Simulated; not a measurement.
Results of a calculation; reference values are marked as such.
Q: Ionisation of Np, [Rn] 5f4 6d1 7s2, to Np+, [Rn] 5f4 6d1 7s1, under several functionals. Scalar-relativistic Kohn-Sham, spin-polarised, spherical densities, finite nucleus; open shells are filled with parallel spins first (spin-orbit coupling, left out, can overturn this in heavy ions); a radial shooting solver on a logarithmic mesh with Libxc functionals. Known Delta-SCF values: OLYP 5.920 eV; LDA (Slater exchange, Perdew-Wang correlation) 6.426 eV; exchange-only B88 5.248 eV. What does HCTH/407 give, and what is its highest occupied eigenvalue?

A: 6.647 eV by Delta-SCF; the 6d eigenvalue is -2.816 eV. NIST: 6.266 eV (measured).

Run times: 14 timed runs behind this took 0.44 to 0.59 s of wall time each (median 0.47 s), on one thread (processor not recorded).
